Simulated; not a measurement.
Reactions of CH$_{3}$AlClNS (`N=[CH][Al]([SH])[Cl]`).

Calculated with an electronic-structure code (gas phase, PBE0-D4/def2-TZVP geometries, no zero-point term in ΔE). CCSD(T)/CBS is the MP2 limit (def2-TZVPP, def2-QZVPP) plus CCSD(T) − MP2 in def2-TZVPP, frozen cores. This one scheme is used for every species. For Br, Sc outer-core shells are correlated without core-valence functions, which leaves a few kJ/mol of doubt a bond. Scalar relativity is left out up to krypton. One conformer a species, not always the lowest.

Question: Order these by ΔE at CCSD(T)/CBS, lowest first. (Estimate.)
A. `N=[CH][Al]([SH])[Cl]` + `[Cl][Al]1[CH2][CH2]1` → `[SH][Al]([Cl])[Cl]` + `N=[CH][Al]1[CH2][CH2]1`
B. `N=[CH][Al]([SH])[Cl]` + `BB(C)Cl` → `[BH2][Al]([SH])[CH]=N` + `CB(Cl)Cl`
C. `N=[CH][Al]([SH])[Cl]` + `FB(S)O[SiH3]` → `[SiH3][O][Al]([SH])[Cl]` + `N=CB(F)S`
D. `N=[CH][Al]([SH])[Cl]` + `[OH][Sc]([OH])[F]` → `N=[CH][Al]([F])[SH]` + `[OH][Sc]([OH])[Cl]`
E. `N=[CH][Al]([SH])[Cl]` + `NS` → `[NH2][Al]([SH])[Cl]` + `N=CS`
F. `N=[CH][Al]([SH])[Cl]` + H₂S → `[SH][Al]([SH])[Cl]` + `C=N`
G. `N=[CH][Al]([SH])[Cl]` + `[F][Al]([SH])[SH]` → `[SH][Al]([SH])[Cl]` + `N=[CH][Al]([F])[SH]`
H. `N=[CH][Al]([SH])[Cl]` + `FC1(Br)C[SiH2]1` → `[SH][Al]([Cl])[Br]` + `N=CC1(F)C[SiH2]1`

Answer: H (-2.31 eV), E (-1.93 eV), F (-1.25 eV), C (-0.45 eV), D (-0.29 eV), G (-0.09 eV), A (+0.03 eV), B (+0.97 eV).

Largest T1 diagnostic: 0.016, for `[OH][Sc]([OH])[F]`.

Wall-clock times of runs on species here (3 to 12 atoms): PBE0-D4/def2-TZVPP single point (23 runs), 0.25 to 8.6 s each; PBE0-D4/def2-TZVP vibrational analysis (19 runs), 2.9 s to 3.2 min each. They ran on 2 to 4 threads of various AMD EPYC, Arm Neoverse and Intel Xeon processors (where recorded). Some hosts were shared, and the program was a development build.
